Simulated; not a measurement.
Exchange energies: the exact (Fock) value of the Kohn-Sham orbitals and density-functional approximations, as 100 (|E| - |E exact|)/|E exact|, negative where the magnitude is too small. Species: Sn4+ [Kr] 4d10; Po+ [Hg] 6p3; Mg2+ [Ne]. Calculated with a radial shooting solver on a logarithmic mesh with Libxc functionals: non-relativistic Kohn-Sham, exchange-only PBE, spin-polarised, spherical densities, point nucleus. Every spin shell is full or empty, so the densities are truly spherical. Functionals are evaluated on that one density, not self-consistently.

| functional | Sn4+ | Po+ | Mg2+ |
|---|---|---|---|
| exact (hartree) | -157.745 | -372.920 | -15.6185 |
| LDA | -4.92 | -3.75 | -8.66 |
| B88 | -0.02 | +0.04 | +0.08 |
| PBE | -0.48 | -0.37 | -0.53 |
| revPBE | -0.33 | -0.28 | +0.02 |
| RPBE | -0.27 | -0.25 | +0.18 |
| WC | -0.92 | -0.63 | -1.71 |
| B86b | -0.06 | -0.03 | +0.15 |
| G96 | +0.31 | +0.44 | +0.18 |
| EV93 | -0.31 | -0.55 | +1.77 |
| TPSS | -0.32 | -0.46 | +0.40 |
| revTPSS | -0.95 | -0.92 | -0.20 |
| SCAN | +0.14 | +0.03 | +0.39 |
| r2SCAN | -0.12 | -0.21 | +0.20 |
| MS2 | -0.62 | -0.69 | +0.29 |
| MVS | +0.07 | +0.06 | -0.04 |

Timing: 3 timed runs behind this needed 0.09 to 0.28 s of wall time each, on one thread (processor not recorded).
